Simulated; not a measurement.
Task: These are the eigenvalues of the occupied orbitals of an atom or ion with whole-number occupations (hartree). Calculated with a radial shooting solver on a logarithmic mesh with Libxc functionals: scalar-relativistic Kohn-Sham, LDA (Slater exchange, VWN5 correlation), spin-polarised, spherical densities, finite nucleus; Fermi nuclear charge, rms radius of each element as measured or else 0.836 A^(1/3) + 0.57 fm.

orbital  eigenvalue
1s up     -5674.463
1s down   -5674.251
2s up     -1239.096
2s down   -1238.963
2p up     -1020.862
2p down   -1020.690
3s up     -437.9410
3s down   -437.7561
3p up     -377.8810
3p down   -377.6729
3d up     -335.8200
3d down   -335.6316
4s up     -214.4976
4s down   -213.7400
4p up     -192.0771

Which element is it, and in what charge state? The configuration may be excited. Open shells, if any, are filled with parallel spins first.

Result: Z = 102, nobelium, charge +69: No69+ in [Ar] 3d10 4s2 4p3. The list shows which subshells hold electrons but not how many an open one holds; the 1s level, -5674.5 hartree, gives Z - s = 106.5 by -(Z - s)^2/2, which with screening and relativity narrows Z to a few neighbours, and the depths of the outer levels then fix element, charge and occupations together.

Cost: the calculation behind this took 0.16 s of wall time on one thread (processor not recorded).
